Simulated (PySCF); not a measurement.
**Two-dimensional NMR puzzle**

Compound of formula C$_{5}$H$_{9}$ClOSi$_{2}$. Correlations simulated from computed shifts and the bond graph:

HSQC (one-bond C–H):
```csv
δH,δC
7.12,156.6
3.72,51.2
3.49,99.5
```

COSY cross peaks (H two or three bonds apart, from the bond graph; peaks can be absent where the dihedral angle is near 90°):
```csv
δH,δH
7.12,5.24
```

HMBC (two and three bonds, from the bond graph):
```csv
δH,δC
7.12,"150.4, 89.0"
5.40,"156.6, 150.4, 89.0"
5.24,"156.6, 150.4, 51.2"
3.49,"150.4, 89.0"
```

Carbons without hydrogens: δ 150.4, 89.0.

- shieldings: GIAO PBE0/pcSseg-1
- structure optimised with GFN2-xTB
- code: PySCF 2.14
- relativity neglected, in vacuum, one conformer, equivalent nuclei averaged

Referencing at the same level of theory: 1H (σref 31.72), 13C (σref 186.93) vs TMS.

Exchangeable hydrogens are left out of these lists.

Which molecule is this?

Results:

SMILES C#C/C(=C/[SiH2]OC)[SiH2]Cl.

Structure with atom numbers: `[CH:1]#[C:2]/[C:3](=[CH:4]/[SiH2:5][O:6][CH3:7])[SiH2:8][Cl:9]`. Each H is labelled by its parent atom.

- δC 156.6 is C4, an alkene CH (δH 7.12).
- δC 150.4 is C3, a fully substituted alkene carbon.
- δC 99.5 is C1, a terminal alkyne carbon (δH 3.49).
- δC 89.0 is C2, an alkyne carbon.
- δC 51.2 is C7, a methyl carbon bonded to O (δH 3.72).
- HMBC from δH 7.12 reaches the proton-free carbons C3, C2.
- HMBC from δH 5.40 reaches the proton-free carbons C3, C2.
- HMBC from δH 5.24 reaches the proton-free carbon C3.
- HMBC from δH 3.49 reaches the proton-free carbons C3, C2.
- COSY links 7.12–5.24.

The data come from this structure; uniqueness wasn't tested.

Shifts are as computed. Against solution values, carbons near 30 ppm lie about +3 ppm off and those near 130 ppm about +5 ppm. Of 1211 compounds with measured shifts, 218 miss one by over three times the rms of a fit or turn the order of signals round; such compounds aren't used in these exercises.

Cost: the PBE0/pcSseg-1 NMR shielding run behind this (18 atoms in its input) took 76 s of wall time on one thread of Arm Neoverse N1, with a peak memory of 1.1 GiB. The host was shared, so the time is rough.
